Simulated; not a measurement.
The numbers below are computed, except where a source is named.
Sb, 51 electrons, occupied as [Kr] 4d10 5s2 5p2.75 6p0.25 (fractional occupations, a model configuration).

Level of theory: scalar-relativistic Kohn-Sham, PW91, spin-unpolarised, spherical densities, point nucleus (a radial shooting solver on a logarithmic mesh with Libxc functionals).

Energy parts (hartree):
total: -6482.33909
kinetic: 6779.88675
electron-nucleus: -15674.50167
Hartree: 2583.27614
exchange-correlation: -171.00031

Orbitals (lengths in bohr, moments of r in powers of bohr; r(90%) holds 90 % of the orbital's charge):
| orbital | occ. | eigenvalue (hartree) | r(90%) |
|---|---|---|---|
| 1s | 2 | -1113.902 | 0.0511 |
| 2s | 2 | -169.5494 | 0.189 |
| 2p | 6 | -152.2281 | 0.174 |
| 3s | 2 | -33.27981 | 0.486 |
| 3p | 6 | -27.63375 | 0.494 |
| 3d | 10 | -19.01521 | 0.481 |
| 4s | 2 | -5.52077 | 1.14 |
| 4p | 6 | -3.79205 | 1.25 |
| 4d | 10 | -1.28304 | 1.59 |
| 5s | 2 | -0.51958 | 3.25 |
| 5p | 2.75 | -0.21910 | 4.32 |
| 6s | 0 | -0.04339 | 12.2 |
| 6p | 0.25 | -0.01872 | 19.1 |
| 5d | 0 | -0.00727 | 24.2 |

The highest occupied level is 6p at -0.509 eV. The configuration is held as typed, so some empty levels lie below it. The density falls to 0.001 e/bohr^3 at r = 4.59 bohr. Summed over all electrons, <r^2> = 104.1 bohr^2, which gives a Langevin (diamagnetic) susceptibility term of -82.5 x 10^-6 cm^3/mol.

The calculation behind this needed 0.21 s (wall time) on one thread (processor not recorded).
